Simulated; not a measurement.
Computed with PBE0-D3(BJ)/def2-SVP // PBE-D3(BJ)/def2-SVP. Isolated molecules, 0 K electronic values unless said otherwise.

Reference species: Si14H20 rod of 2 cages (neutral, multiplicity 1).

```
Item                                       Value
--------------------------------------  --------
vertical ionisation energy (Delta-SCF)   8.49 eV
dipole moment                             0.00 D
LUMO                                    -1.25 eV
HOMO                                    -7.34 eV
```

After one change: the vertical ionisation energy (Delta-SCF) decreases by 0.60 eV; the dipole moment stays essentially unchanged; the LUMO falls to -1.60 eV; the HOMO rises by 0.43 eV.

Question: What was changed between the two runs? The new species is one of these.
A) Si10H16 rod of 1 cage
B) Si30H36 rod of 6 cages
C) Si22H28 rod of 4 cages
D) Si18H24 rod of 3 cages

Answer: C, Si22H28 rod of 4 cages
